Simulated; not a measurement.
Program: an electronic-structure code. Geometries: PBE0-D4/def2-TZVP. ΔE: electronic, gas phase. CCSD(T)/CBS is the MP2 limit (def2-TZVPP, def2-QZVPP) plus CCSD(T) − MP2 in def2-TZVPP, frozen cores. This one scheme is used for every species. Functionals use def2-TZVPP. HSE06 is defined as in plane-wave codes. One conformer a species, not always the lowest.

Consider the ligand exchange at the Si–C bond: `C[SiH](O)CF` + H–F → `C[SiH](O)F` + fluoromethane.

```json
{"level": "r2SCANh-D4", "ΔE (kJ/mol)": "-176.5"}
{"level": "PBE0", "ΔE (kJ/mol)": "-170.1"}
{"level": "HSE06", "ΔE (kJ/mol)": "-169.8"}
{"level": "MP2/CBS(def2)", "ΔE (kJ/mol)": "-173.4"}
```

Q: What does CCSD(T)/CBS give? (Best estimate.)

A: The calculation gave: -172.1 kJ/mol. The listed levels differ from it by -4.4, 2.0, 2.3, -1.3 kJ/mol.

Largest T1 diagnostic among the species: 0.011.

From PBE to PBE0 (25 % exact exchange), in def2-TZVPP and without D4, ΔE moves by −4.4 kJ/mol. The D4 term adds +7.6 kJ/mol with B3LYP and +4.3 kJ/mol with PBE0; it sums over pairs of atoms, weighted by their polarisabilities, and B3LYP, whose exchange is more repulsive, gets the larger term. Leaving LDA and LC-ωPBE aside and taking each functional with its dispersion term where it has one, the values, not all of them listed here, spread over 26.3 kJ/mol, from BHLYP-D4 to revPBE-D4. LDA lies +3.5 kJ/mol from PBE without D4.

B3LYP here is the variant with VWN-RPA as its local correlation; programs differ in this.

CCSD(T)/CBS has its own doubt, a few kJ/mol and more with outer-core shells, so smaller differences from it don't rank the levels.

Wall-clock times of runs on species here (2 to 12 atoms): revPBE-D4/def2-TZVPP single point (4 runs), 0.15 to 2.4 s each; BHLYP-D4/def2-TZVPP single point (4 runs), 0.2 to 3.3 s each; PBE0-D4/def2-TZVP relaxation (4 runs), 0.76 to 34 s each; PBE0-D4/def2-TZVP vibrational analysis (4 runs), 1.2 s to 2.9 min each. They ran on 2 to 4 threads of Intel Xeon Platinum 8259CL (where recorded). Some hosts were shared with other jobs. The program was a development build.
